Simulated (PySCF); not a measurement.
Species: C₄H₆OSe.
Structure used (GFN2-xTB), in Å, numbered top down from 1:
```xyz
12
C4H6OSe angstrom
C      2.061   -0.258   -0.804
C      1.520    0.412    0.212
C      0.106    0.410    0.522
Se    -0.509    1.356    1.915
O     -0.651   -0.319   -0.279
C     -2.040   -0.369   -0.041
H      3.119   -0.227   -0.998
H      1.458   -0.857   -1.466
H      2.124    1.013    0.876
H     -2.460   -1.013   -0.811
H     -2.248   -0.780    0.951
H     -2.478    0.631   -0.103
```

The closed-shell ground state was solved at several levels (PySCF, density fitting, gas phase). Relativistic effects, spin–orbit coupling among them, are left out although an element past zinc is present.

```json
{"level": "PBE0/def2-SVPD", "basis functions": "192", "HOMO (eV)": "-6.22", "LUMO (eV)": "-2.40", "gap (eV)": "3.82", "dipole (D)": "2.62"}
{"level": "CAM-B3LYP/def2-SVPD", "basis functions": "192", "HOMO (eV)": "-7.48", "LUMO (eV)": "-1.35", "gap (eV)": "6.13", "dipole (D)": "2.64"}
{"level": "PBE0/pcSseg-1", "basis functions": "156", "HOMO (eV)": "-6.17", "LUMO (eV)": "-2.29", "gap (eV)": "3.88", "dipole (D)": "2.54"}
```

(1) Estimate the row for B3LYP/pcJ-1 (pcSseg-1 on Se), a basis of 236 functions; the other rows only guide the guess.

(2) Over all these levels, which gives the widest orbital gap and which the narrowest?

(3) How far do the dipole and the HOMO energy spread over the levels?

Answers

(1) HOMO -5.87 eV, LUMO -2.41 eV, gap 3.46 eV, dipole 2.42 D.

(2) CAM-B3LYP/def2-SVPD (range-separated hybrid) has the widest, 6.13 eV, and B3LYP/pcJ-1 (pcSseg-1 on Se) (global hybrid, 20 % exact exchange) the narrowest, 3.46 eV. Functional and basis both differ between the two, so the spread mixes both effects.

(3) The dipole runs from 2.42 to 2.64 D (mean 2.56 D) and the HOMO from -7.48 to -5.87 eV.

One conformer stands for the species.

Time and hardware: 4 timed runs behind this (inputs of 12 atoms) needed 30 to 48 s of wall time each, on one thread of Arm Neoverse N1 (where recorded). Among them: TDDFT CAM-B3LYP/def2-SVPD, 35 s; PBE0/pcSseg-1 NMR shielding, 40 s; TDDFT PBE0/def2-SVPD, 48 s. This isn't a like-for-like benchmark. Some hosts were shared with other jobs.
